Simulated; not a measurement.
A basis-limit estimate, worked out

An elementary step of C$_{3}$H$_{13}$ClFNSi, closed shell (C₃H₉ClSi (C[Si](C)(C)Cl) + NH₃ + HF → C₃H₉FSi (C[Si](C)(C)F) + HCl + NH₃; bonds formed: Si1–F7, Cl2–H8, H6–N9; bonds broken: Si1–Cl2, H6–F7, H8–N9). “Start” is the structure reached by relaxing down from the saddle towards the reactants; PBE0-D4/def2-TZVP structures. The saddle:

```xyz
20
angstrom
Si -0.5759 0.1550 0.1108
Cl 1.4569 1.5121 -0.0021
C -1.7490 -0.1939 -1.3213
C -1.3236 1.8003 0.7100
C -0.7064 -0.8888 1.6665
H 2.0260 -1.1279 -0.8115
F 0.5685 -1.0295 -0.6207
H 2.8225 0.2265 -0.5409
N 3.0347 -0.7733 -0.8438
H -1.7827 -1.2510 -1.5889
H -1.4098 0.3589 -2.2040
H -2.7579 0.1567 -1.0921
H -2.3739 1.6110 0.9645
H -0.8190 2.1932 1.5948
H -1.2978 2.5725 -0.0626
H -0.6820 -1.9592 1.4561
H -1.6229 -0.6505 2.2116
H 0.1316 -0.6545 2.3309
H 3.6342 -1.2488 -0.1800
H 3.4265 -0.8087 -1.7774
```

Basis: def2-TZVPP and def2-QZVPP; cores frozen in the correlated methods.

Energies in eV:

| quantity | saddle | start |
| --- | --- | --- |
| Hartree–Fock, triple zeta (X = 3) | -27856.23566 | -27857.60092 |
| Hartree–Fock, quadruple zeta (X = 4) | -27857.17826 | -27858.54067 |
| MP2 correlation, X = 3 | -37.59209 | -37.23311 |
| MP2 correlation, X = 4 | -40.50888 | -40.11817 |
| CCSD(T) correlation, X = 3 | -41.08110 | -40.73765 |

Problem. Work out the barrier at the basis limit: extrapolate Hartree–Fock as E(X) = E∞ + A exp(−7.88 √X) and the MP2 correlation as E(X) = E∞ + B X^−2.97 (the exponents that Neese and Valeev fitted for def2-TZVPP and QZVPP), then add CCSD(T) − MP2 in triple zeta.

Solution. Each step is linear, so take the differences first (saddle − start): Hartree–Fock 1.36526 (X = 3) and 1.36241 (X = 4); MP2 correlation -0.35898 and -0.39071; CCSD(T) correlation -0.34345.
Two points give E∞ = E(4) + w [E(4) − E(3)], with w = 1/(exp(7.88 (2 − √3)) − 1) = 0.1377 for Hartree–Fock and w = 1/((4/3)^2.97 − 1) = 0.7407 for the correlation.
Hartree–Fock: 1.36241 + 0.1377 × (-0.00285) = 1.3620 eV.
MP2 correlation: -0.39071 + 0.7407 × (-0.03173) = -0.4142 eV.
CCSD(T) − MP2: -0.34345 − (-0.35898) = 0.0155 eV.
Sum: 1.3620 + (-0.4142) + 0.0155 = 0.9633 eV, or 22.21 kcal/mol. Plain CCSD(T) in triple zeta gives 1.0218 eV, so the larger basis shifts the result by -0.0585 eV.

The T1 diagnostic stays at or below 0.010.

For scale, one of the runs: CCSD(T)/def2-TZVPP, 421 basis functions, launched by `dft run in.yaml --threads 4 --pin off --events-out ev --progress --plain --max-ram 66560MiB --backend cuda --devices 0, --max-vram 37GiB`. Hardware: 4 CPU threads of an AMD EPYC 7R13 and a share of one NVIDIA H100, shared host. Wall time 39 s; peak host memory 1 GiB.
